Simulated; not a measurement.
Total energies of (Cl2Al-mu-NCS)2 (Al₂C₂S₂N₂Cl₄) from the program at PBE0-D4/def2-TZVP, gas phase (1 Eh = 27.2114 eV = 2625.5 kJ/mol). The reference geometry is relaxed at PBE0-D4/def2-SVP.

```tsv
state	geometry	energy (Eh)
charge 0 singlet	reference	-3307.07987
charge 1 doublet	reference	-3306.70715
charge -1 doublet	reference	-3307.12872
free Al atom (doublet)	–	-242.24894
free Cl atom (doublet)	–	-459.99739
free N atom (quartet)	–	-54.54382
free C atom (triplet)	–	-37.80537
free S atom (triplet)	–	-397.97371
```

Q: Work out the vertical ionisation energy to the doublet.

A: E(charge 1 doublet) − E(charge 0 singlet) = -3306.70715 − (-3307.07987) = 0.37272 Eh = 10.14 eV. For comparison, −ε of the highest occupied level is 8.69 eV at this level, 1.45 eV less.

Q: Work out the vertical electron affinity, to the doublet.

A: E(charge 0 singlet) − E(charge -1 doublet) = -3307.07987 − (-3307.12872) = 0.04885 Eh = 1.33 eV. The basis lacks diffuse functions, which makes affinities too small.

Q: Give the fundamental gap IE − EA, the Mulliken electronegativity (IE + EA)/2 and the hardness (IE − EA)/2.

A: From the values in Eh: IE − EA = 0.37272 − 0.04885 = 0.32387 Eh = 8.81 eV; (IE + EA)/2 = 5.74 eV; (IE − EA)/2 = 4.41 eV. The HOMO–LUMO gap of the same run is 5.97 eV, 2.84 eV smaller than the fundamental gap.

Q: What is the binding energy per atom against free atoms?

A: Atoms: 2 × (-242.24894) + 4 × (-459.99739) + 2 × (-54.54382) + 2 × (-37.80537) + 2 × (-397.97371) = -3305.13324 Eh. Binding: -3305.13324 − (-3307.07987) = 1.94663 Eh = 52.97 eV, or 4.41 eV for each of 12 atoms (no zero-point energy, no counterpoise term).

At PBE0-D4/def2-TZVP the highest occupied level of the charge -1 doublet lies above zero (up to 0.11 eV). By energy differences its removal costs 1.33 eV (vertical, to the charge 0 singlet, at PBE0-D4/def2-TZVP); self-interaction error and the lack of diffuse functions both raise the level.

Time and hardware: 3 timed runs behind this (PBE0-D4/def2-TZVP single point; inputs of 12 atoms) took 30 to 64 s of wall time each, on 4 threads of Arm Neoverse V2. Launch command: `dft run in.yaml --threads 4 --pin off --events-out ev --progress --plain --max-ram 6963MiB`. The hosts were shared, so the times are rough. The program was a development build.
